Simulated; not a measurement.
The gradient vanishes at this geometry of BaCl2 (point group D∞h).

```xyz
3

Ba     0.0000     0.0000     0.0000
Cl     0.0000     0.0000     2.7636
Cl     0.0000     0.0000    -2.7636
```
Charge 0, spin multiplicity 1.

### Question
Is this stationary point a minimum or a saddle point for PBE/def2-TZVP with def2 ECPs, restricted? Give the evidence from the Hessian.

### Answer
Saddle of order 2, 46i, 46i cm⁻¹. Modes (cm⁻¹): 46i, 46i, 246, 258. The lowest imaginary mode moves mainly Cl2, Cl3, Ba1. Stepping along it and relaxing lowers the energy by 3.16 kcal/mol: the bonds are kept, in a shape that is bent, 124° (that point against this one: Ba–Cl 2.72 against 2.76 Å; sorted bond angles differing by up to 56°), and the point group is then C2v (minimum).
